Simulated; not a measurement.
# Worked example: the barrier

An elementary step of C2H10OSi, closed shell (C₂H₈Si (CC[SiH3]) + H₂O → SiH₄O ([OH][SiH3]) + C₂H₆ (CC); bonds formed: Si1–O8, C2–H7; bonds broken: Si1–C2, H7–O8). “Start” is the structure reached by relaxing down from the saddle towards the reactants; PBE0-D4/def2-TZVP structures. The saddle:

Si1  (-0.679, 0.779, 1.019)
C2  (-0.163, -0.800, -0.427)
C3  (0.449, -0.217, -1.689)
H4  (-1.251, 1.419, -0.214)
H5  (-0.170, 2.029, 1.680)
H6  (-1.817, 0.198, 1.766)
H7  (0.544, -0.594, 0.788)
O8  (0.715, -0.175, 1.883)
H9  (0.263, -1.801, -0.241)
H10  (-1.232, -1.001, -0.545)
H11  (-0.006, 0.745, -1.939)
H12  (1.524, -0.052, -1.575)
H13  (0.314, -0.876, -2.551)
H14  (1.508, 0.346, 2.045)
(Å)

Computed with an electronic-structure code (basis: def2-TZVPP and def2-QZVPP); correlated methods freeze the cores.

Energies in eV:

| quantity | saddle | start |
| --- | --- | --- |
| Hartree–Fock, triple zeta (X = 3) | -12117.78512 | -12120.72224 |
| Hartree–Fock, quadruple zeta (X = 4) | -12118.24739 | -12121.18124 |
| MP2 correlation, X = 3 | -21.42995 | -20.59134 |
| MP2 correlation, X = 4 | -22.87814 | -22.03196 |
| CCSD(T) correlation, X = 3 | -23.56169 | -22.82080 |

Q: Work out the barrier at the basis limit: extrapolate Hartree–Fock as E(X) = E∞ + A exp(−7.88 √X) and the MP2 correlation as E(X) = E∞ + B X^−2.97 (the exponents that Neese and Valeev fitted for def2-TZVPP and QZVPP), then add CCSD(T) − MP2 in triple zeta.

A: Each step is linear, so take the differences first (saddle − start): Hartree–Fock 2.93712 (X = 3) and 2.93385 (X = 4); MP2 correlation -0.83861 and -0.84618; CCSD(T) correlation -0.74089.
Two points give E∞ = E(4) + w [E(4) − E(3)], with w = 1/(exp(7.88 (2 − √3)) − 1) = 0.1377 for Hartree–Fock and w = 1/((4/3)^2.97 − 1) = 0.7407 for the correlation.
Hartree–Fock: 2.93385 + 0.1377 × (-0.00327) = 2.9334 eV.
MP2 correlation: -0.84618 + 0.7407 × (-0.00757) = -0.8518 eV.
CCSD(T) − MP2: -0.74089 − (-0.83861) = 0.0977 eV.
Sum: 2.9334 + (-0.8518) + 0.0977 = 2.1793 eV, or 50.26 kcal/mol. Plain CCSD(T) in triple zeta gives 2.1962 eV, so the larger basis shifts the result by -0.0169 eV.

T1 diagnostic: at most 0.011.

Labels in which every atom is bracketed show which atoms are joined, not bond orders.

For scale, one of the runs: CCSD(T)/def2-TZVPP, 275 basis functions, launched by `dft run in.yaml --threads 8 --pin off --events-out ev --progress --plain --max-ram 19148MiB`. The run took 100 s on 8 CPU threads of an Arm Neoverse V1 (shared host), with 7.6 GiB of host memory at its peak.
